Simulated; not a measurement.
`[SiH3]C1=CO1`. Charge 0, multiplicity 1.

| atom | x (Å) | y (Å) | z (Å) |
| --- | --- | --- | --- |
| Si1 | -0.818 | -0.540 | 0.859 |
| C2 | 0.455 | 0.150 | -0.231 |
| C3 | 1.275 | 0.684 | -1.076 |
| O4 | 0.180 | 1.038 | -1.717 |
| H5 | -1.697 | 0.534 | 1.384 |
| H6 | -1.639 | -1.543 | 0.136 |
| H7 | -0.071 | -1.186 | 1.968 |
| H8 | 2.315 | 0.863 | -1.322 |

Problem. What are the harmonic wavenumbers in cm⁻¹ at PBE0-D4/def2-TZVP (finite differences of forces, unscaled)? (Best estimate.)

Solution. The program gave: 91, 143, 158, 289, 606, 651, 674, 876, 912, 916, 950, 1090, 1296, 1825, 2235, 2236, 2241, 3232.

Problem. Is this a minimum?

Solution. Yes, all 18 modes are real.

Problem. Give the ideal-gas thermochemistry at 298.15 K and 1 bar (rigid rotor, harmonic oscillator; point group Cs, symmetry number 1).

Solution. Zero-point energy 122.2 kJ/mol; H(298) − E = 140.3 kJ/mol; entropy 317.1 J/(mol·K), of which translation 162.2, rotation 103.7, vibration 51.1; G(298) − E = 45.8 kJ/mol. Modes under 100 cm⁻¹ are hindered rotations or soft bends, so the harmonic entropy is rough.

Wall-clock times of runs on this molecule (8 atoms): PBE0-D4/def2-TZVP relaxation, 43 s; PBE0-D4/def2-TZVP vibrational analysis, 1.7 min. They ran on 2 threads of Arm Neoverse V1. The hosts were shared, so the times are rough. The program was a development build.
